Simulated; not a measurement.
The gradient vanishes at this geometry of C2H4B (charge +1) (point group Cs).

```xyz
7

C     -0.2536     0.8707     0.1549
B      0.9614     0.1970    -0.2148
C     -0.5978    -0.4376     0.1001
H     -0.8130     1.7711     0.3876
H      2.0264    -0.2156    -0.5200
H     -1.5362    -0.9817     0.2722
H      0.2128    -1.2039    -0.1801
```
Charge +1, spin multiplicity 1.

A frequency calculation with PBE/def2-TZVP, restricted as run follows. What does it show?

Minimum. Vibrational wavenumbers (cm⁻¹): 329, 492, 721, 750, 871, 915, 998, 1033, 1278, 1443, 1559, 2651, 2774, 3074, 3222.
